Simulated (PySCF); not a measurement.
GaI₂, charge +1, singlet, geometry from GFN2-xTB (such geometries of metal compounds can be far from the true shape) (core potentials on I); PySCF with M06L/def2-SV(P).

Starting point, a job that works:

PySCF was given this input:
```python
from pyscf import gto, scf, dft

mol = gto.Mole()
mol.atom = '''
    Ga    0.000000    0.000000    0.000000
    I     0.000000    0.000000    2.504453
    I    -0.000000   -0.000000   -2.504453
'''
mol.basis = 'def2-sv(p)'
mol.ecp = {'I': 'def2-sv(p)'}
mol.charge = 1
mol.spin = 0
mol.verbose = 3
mol.build()

mf = dft.RKS(mol)
mf.xc = 'm06l'
mf.kernel()
mf.analyze()
```

It converges to -2520.10108 Eh.

Edit:
```diff
 mf.xc = 'm06l'
+mf.grids.level = 0
 mf.kernel()
```

What happens when this is run?

grids.level = 0 is too coarse. The run ends without an error, but with the wrong result: -2520.20941 Eh against -2520.10108 Eh for the correct input (-68.0 kcal/mol). Signs: electrons on the grid 79.999 in place of 80.000.

Edit:
```diff
 mf = dft.RKS(mol)
-mf.xc = 'm06l'
+mf.xc = 'm006l'
 mf.kernel()
```

Predict the outcome of the edited job.

The functional is misspelt as m006l. The run stops with an error: `KeyError: "LibXCFunctional: name 'M006L' not found."`.

Edit:
```diff
 mf = dft.RKS(mol)
-mf.xc = 'm06l'
+mf0 = mf
+mf = mf0.density_fit(auxbasis='def2-universal-jkfit')
+mf0.xc = 'm06l'
 mf.kernel()
```

What does the program do after this edit?

xc was set on the first object after density_fit() had made a second one. The run ends without an error, but with the wrong result: -2515.97788 Eh against -2520.10108 Eh for the correct input (4.12 Eh). Signs: functional in use LDA,VWN in place of m06l.

Edit:
```diff
 mol.atom = '''
-    Ga    0.000000    0.000000    0.000000
-    I     0.000000    0.000000    2.504453
-    I    -0.000000   -0.000000   -2.504453
+Ga    0.00000000    0.00000000    0.00000000
+I     0.00000000    0.00000000
+I    -0.00000000   -0.00000000   -2.50445284
 '''
```

Predict the outcome of the edited job.

The z coordinate of atom 2 was lost. The run stops with an error: `ValueError: Coordinates error in I     0.00000000    0.00000000`.
